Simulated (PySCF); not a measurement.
C3H9ClSi, singlet, geometry from GFN2-xTB; BHANDHLYP/6-31G in PySCF.

Starting point, a job that works:

Input for PySCF:
```python
from pyscf import gto, scf, dft

mol = gto.M(
    atom='''
Si    0.19402238    0.19103465    0.88839446
Cl    2.04049851    0.45095224    0.11643524
C    -1.06467640    0.04251256   -0.54107277
C    -2.49315931   -0.06063008   -0.00975062
C    -0.75653304   -1.14834238   -1.44974976
H     0.20948936   -1.03107503    1.69092668
H    -0.11479782    1.35263638    1.72066994
H    -1.00542080    0.94936839   -1.15530804
H    -2.61290378   -0.95674945    0.59533363
H    -3.20430135   -0.11083895   -0.83306565
H    -2.74363326    0.80057526    0.60522358
H     0.24743028   -1.07456302   -1.86214662
H    -0.83204969   -2.08273656   -0.89660606
H    -1.46238825   -1.18853069   -2.27851010
''',
    basis='6-31g',
    verbose=4,
)

mf = dft.RKS(mol)
mf.xc = 'bhandhlyp'
mf.kernel()
```

It converges to -869.26080 Eh.

Edit:
```diff
 mf = dft.RKS(mol)
-mf.xc = 'bhandhlyp'
+mf.xc = '50*HF + 0.5*B88, LYP'
 mf.kernel()
```

**Question.** Predict the outcome of the edited job.

**Answer.** Exact exchange was typed in per cent. The run doesn't converge: `SCF not converged.`.

Edit:
```diff
 mf = dft.RKS(mol)
-mf.xc = 'bhandhlyp'
+mf.xc = '0.5*HF + 0.5*B88 + LYP'
 mf.kernel()
```

**Question.** What does the program do after this edit?

**Answer.** The text has no comma between exchange and correlation. The program stops before any SCF cycle: `KeyError: "LibXCFunctional: name 'LYP' not found."`.
